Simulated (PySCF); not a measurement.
**Ring closure by c–h transfer**

Start structure (CH4BFO, closed shell), relaxed at PBE0-D4/def2-TZVP:

| atom | x (Å) | y (Å) | z (Å) |
| --- | --- | --- | --- |
| B1 | -0.0342 | -1.2173 | -0.5548 |
| H2 | -0.2400 | -1.9631 | -1.4624 |
| O3 | -0.2287 | 0.0973 | -0.7191 |
| C4 | -0.0016 | 1.0294 | 0.3271 |
| H5 | 1.0409 | 1.3543 | 0.3151 |
| F6 | 0.3837 | -1.7069 | 0.6126 |
| H7 | -0.6439 | 1.8905 | 0.1461 |
| H8 | -0.2301 | 0.6011 | 1.3047 |

The step: CH₄BFO ([CH3][O][BH][F]) → CH₂BFO ([F][B]1[CH2][O]1) + H₂; bonds formed: B1–C4, H2–H5; bonds broken: B1–H2, C4–H5. PySCF 2.14 with density fitting (its default auxiliary sets; JK sets also for MP2 and CCSD(T)); basis: def2-TZVPP and def2-QZVPP; cores frozen in the correlated methods. Extrapolation: Hartree–Fock as exp(−7.88 √X), correlation as X^−2.97. Energies below are by CCSD(T) at an estimated basis limit (MP2 extrapolated from triple and quadruple zeta, plus CCSD(T) − MP2 in triple zeta).

(1) What are the electronic barrier and the energy of the step, from the start structure to the end structure? (To be estimated.)

The T1 diagnostic stays at or below 0.015.

Results:

(1) Computed: Barrier 322.9 kJ/mol; step energy 210.4 kJ/mol (uphill); reverse barrier, their difference, 112.4 kJ/mol. Barrier and step energy count from the start structure, the reverse barrier from the end structure.

The saddle point: One imaginary mode of 942i cm⁻¹.
| pair | start (Å) | saddle (Å) | end (Å) |
| --- | --- | --- | --- |
| B1–C4 | 2.41 | 1.60 | 1.50 |
| H2–H5 | 3.98 | 0.98 | 0.75 |
| B1–H2 | 1.19 | 1.33 | 3.05 |
| C4–H5 | 1.09 | 1.78 | 3.54 |

Zero-point energy (harmonic, PBE0-D4): ZPE is 153.4 kJ/mol at the start and 140.7 kJ/mol at the saddle, so the barrier goes from 322.9 to 310.1 kJ/mol.

Labels in which every atom is bracketed show which atoms are joined, not bond orders.

For scale, one of the runs: CCSD(T)/def2-TZVPP, 180 basis functions, launched by `OMP_NUM_THREADS=4 python run.py`. Hardware: 4 CPU threads of an AMD EPYC, shared host. Wall time 6.7 min; peak host memory 2 GiB.
